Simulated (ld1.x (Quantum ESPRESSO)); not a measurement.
Pseudopotential generation for nickel (Ni): PAW, PBE, scalar-relativistic.

The input file (ld1.x (Quantum ESPRESSO) 7.5):

```
&input
   title='Ni', zed=28., rel=1, dft='PBE', iswitch=3,
   config='[Ar] 3d8 4s1 4p0',
   nld=3, rlderiv=1.90, eminld=-8.0, emaxld=5.0, deld=0.04
 /
 &inputp
   pseudotype=3, lpaw=.true., tm=.true., lloc=-1, rcloc=0.95,
   nlcc=.true., new_core_ps=.true., rcore=0.65,
   which_augfun='PSQ', rmatch_augfun_nc=.true.,
   file_pseudopw='Ni.UPF', file_wfcaegen='ae.wfc', file_wfcncgen='nc.wfc', file_beta='beta', file_chi='chi', file_wfcusgen='us.wfc'
 /
6
4S  1  0   1.00   0.00  1.55  1.75  0.0
4S  1  0   0.00   2.20  1.55  1.75  0.0
3P  2  1   6.00   0.00  1.15  1.30  0.0
4P  3  1   0.00   0.00  1.15  1.30  0.0
3D  3  2   8.00   0.00  1.15  1.25  0.0
3D  3  2   0.00   0.80  1.15  1.25  0.0
 &test
   configts(1)='3p6 3d8 4s1 4p0'
 /
```

Command:

```bash
ld1.x < Ni.in > Ni.out
```

Resulting log (shortened: banner, matrices, multipoles, cross overlaps and the repeated all-electron block are left out):

```
[... start of the log left out ...]
     s(2P/2P) =  1.000000  <r> =   0.2153  <r2> =    0.0569  r(max) =   0.1641
     s(3S/3S) =  1.000000  <r> =   0.7404  <r2> =    0.6333  r(max) =   0.6410
     s(3P/3P) =  1.000000  <r> =   0.7789  <r2> =    0.7166  r(max) =   0.6491
     s(3D/3D) =  1.000000  <r> =   0.9910  <r2> =    1.3076  r(max) =   0.6331
     s(4S/4S) =  1.000000  <r> =   2.5428  <r2> =    7.4295  r(max) =   2.1282
     s(4P/4P) =  1.000000  <r> =   3.2859  <r2> =   12.5165  r(max) =   2.6988

     ------------------------ End of All-electron run ------------------------

     --------------------- Generating PAW atomic setup --------------------

      Generating local potential from pseudized AE potential:
      Matching radius rcloc =   0.9500

      Local pseudo, rcloc= 0.944 Estimated cut-off energy=    27.47 Ry

      Computing core charge for nlcc:

       r > 0.66 : true rho core
      Core charge pseudized with two Bessel functions
      Integrated core pseudo-charge :   2.77
      Wfc-us  4S rcutus= 1.764  Estimated cut-off energy=    38.69 Ry
      Wfc-us  4S rcutus= 1.764  Estimated cut-off energy=    17.97 Ry
      Wfc-us  3P rcutus= 1.307  Estimated cut-off energy=    49.43 Ry
      Wfc-us  4P rcutus= 1.307  Estimated cut-off energy=    92.87 Ry
      Wfc-us  3D rcutus= 1.243  Estimated cut-off energy=    74.73 Ry
      Wfc-us  3D rcutus= 1.243  Estimated cut-off energy=   106.55 Ry

     Required augmentation: PSQ   radius:    1.750000

 %%%%%%%%%%%%%%%%%%%%%%%%%%%%%%%%%%%%%%%%%%%%%%%%%%%%%%%%%%%%%%%%%%%%%%%%%%%%%%
     Error in routine find_q (1):
     problem finding q
 %%%%%%%%%%%%%%%%%%%%%%%%%%%%%%%%%%%%%%%%%%%%%%%%%%%%%%%%%%%%%%%%%%%%%%%%%%%%%%

     stopping ...
```

The run stopped because no Bessel wave vectors were found for the pseudised augmentation function at its matching radius.

The run took about 0.16 s on one core of a shared server CPU.
